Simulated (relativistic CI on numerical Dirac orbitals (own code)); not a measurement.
Radial parameters of Cn109+

These numbers are calculated, not measured: Dirac-Coulomb-Breit CI, separate exchange-only KLI orbitals for each configuration, QED by a radiative potential, unscaled Slater integrals (own radial code, finite nucleus).

Slater integrals F^k, G^k are unscaled and averaged over j, outside the closed core 1s2; ζ comes from projecting the Hamiltonian with its Breit term on Σ l·s of the shell.

- 2p: ζ(2p) = 6.2946e+07 cm⁻¹; <r>(2p) = 0.03817, <r^2>(2p) = 0.001841 (bohr units).
- 3p: ζ(3p) = 1.8816e+07 cm⁻¹; <r>(3p) = 0.09893, <r^2>(3p) = 0.01157 (bohr units).
- 3d: ζ(3d) = 2.379e+06 cm⁻¹; <r>(3d) = 0.0903, <r^2>(3d) = 0.009403 (bohr units).

Averages of the first 10 configurations, taken without configuration mixing, which lowers the lowest level and can move excited configurations by several eV; other configurations of the list can lie among them:

```tsv
Configuration	Parity	States	Average energy above the lowest level (eV)
2s	even	2	0.5
2p	odd	6	8091.0
3s	even	2	32021.3
3p	odd	6	34414.6
3d	even	10	36027.4
4s	even	2	42629.0
4p	odd	6	43613.8
4d	even	10	44286.8
4f	odd	14	44495.8
5s	even	2	47308.9
```

Cost: the run behind this needed 1.1 s (wall time) on one thread (processor not recorded).
